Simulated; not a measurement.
A set of 12 reactions (ligand exchange), with CCSD(T)/CBS values in kJ/mol:

```tsv
reaction	ΔE
`O=C(S)[NH][GeH3]` + `CNBF` → `C[N]([GeH3])BF` + `NC(=O)S`	24.5
`B[SiH2]C(F)Cl` + `C[Si](O)(O)O` → `BO[Si](C)(O)O` + `FC([SiH3])Cl`	-157.0
`F[CH2][Al]([SiH3])[SiH3]` + `O=C[TeH]` → `O=C[Te][SiH3]` + `F[CH2][AlH][SiH3]`	-51.4
`B[NH][GeH]([CH3])[F]` + `CNCF` → `BN(C)CF` + `[CH3][GeH]([NH2])[F]`	-5.1
`BBCOC` + `CNCF` → `BN(C)CF` + `BCOC`	-153.4
`BN(C)CN` + `C[SiH](S)Cl` → `BS[SiH](C)Cl` + `CNCN`	64.3
`[SiH3]C=C=C[SiH3]` + `OB(Cl)CF` → `FCB(Cl)O[SiH3]` + `C=C=C[SiH3]`	-84.9
`C=CN(C)[SiH3]` + `[OH][Ga]([OH])[Cl]` → `[OH][Ga]([Cl])[O][SiH3]` + `C=CNC`	-42.1
`S[SiH2][SeH]` + `N[SiH3]` → `[SiH3]N[SiH2][SeH]` + H₂S	-9.1
`BC[SiH2]Cl` + `C[SeH]` → `C[Se][SiH2]Cl` + `BC`	-50.0
`OCCBF` + H₂S → `FBS` + `CCO`	-70.1
`[OH][InH2]` + `C[SeH]` → `C[Se][InH2]` + H₂O	-78.7
```

Isolated molecules relaxed with PBE0-D4/def2-TZVP; ΔE leaves out vibrations. CBS: MP2 limit from def2 TZ/QZ plus the TZ coupled-cluster correction, frozen cores. This one scheme is used for every species. Functionals use def2-TZVPP. B3LYP here is the variant with VWN-RPA as its local correlation; programs differ in this. def2 core potentials past Kr. For Ga, Ge, In, Se, Te outer-core shells are correlated without core-valence functions, which leaves a few kJ/mol of doubt a bond. Scalar relativity is left out up to krypton. Each species was taken in one conformer, which may not be the lowest.

Question: Give the mean, mean absolute and largest difference (level minus CCSD(T)/CBS, kJ/mol) for: r2SCAN-D4, PBE0-D4, B3LYP-D4, ωB97M-V, PBE, B3LYP, HF/def2-TZVPP, SCS-MP2/def2-TZVPP, CCSD/def2-TZVPP, HF/def2-QZVPP, SCS-MP2/def2-QZVPP, HF/CBS(def2), MP2/CBS(def2), CCSD/CBS(def2). (An estimate is asked.)

Answer: the program gave:
| level | mean | mean absolute | largest |
| --- | --- | --- | --- |
| r2SCAN-D4 | 2.2 | 3.7 | 10.7 |
| PBE0-D4 | 3.1 | 4.9 | 11.3 |
| B3LYP-D4 | 0.6 | 2.9 | -5.9 |
| ωB97M-V | 1.2 | 2.2 | 5.2 |
| PBE | 5.9 | 7.6 | 16.7 |
| B3LYP | 2.1 | 5.5 | 10.5 |
| HF/def2-TZVPP | -2.9 | 7.2 | -26.1 |
| SCS-MP2/def2-TZVPP | -1.2 | 3.5 | -7.7 |
| CCSD/def2-TZVPP | 1.1 | 3.0 | 8.0 |
| HF/def2-QZVPP | -3.2 | 7.7 | -26.8 |
| SCS-MP2/def2-QZVPP | -1.8 | 3.1 | -7.2 |
| HF/CBS(def2) | -3.2 | 7.8 | -27.0 |
| MP2/CBS(def2) | -2.8 | 4.1 | -14.1 |
| CCSD/CBS(def2) | 0.0 | 1.2 | -3.6 |

The largest T1 diagnostic in the set is 0.017, for `[OH][InH2]` (customary mark 0.02).

CCSD(T)/CBS is a level of theory with its own doubt, and the functionals carry their triple-zeta basis error, so these figures describe this set and don't rank the functionals.

Wall times of runs on species here (3 to 14 atoms): PBE0-D4/def2-TZVPP single point (44 runs), 0.2 to 14 s each on 2 to 4 threads, plus one NVIDIA H100 GPU for one of the runs; B97M-V/def2-TZVPP single point (33 runs), 0.55 to 33 s each on 2 to 4 threads; MP2/def2-QZVPP single point (37 runs), 5.5 to 56 s each on 2 to 4 threads, plus one NVIDIA H100 GPU for 2 of the runs; PBE0-D4/def2-TZVP vibrational analysis (33 runs), 0.8 s to 7.5 min each on 2 to 4 threads. They ran on various AMD EPYC, Arm Neoverse and Intel Xeon processors (where recorded). Some hosts and some GPUs were shared with other jobs. The program was a development build.
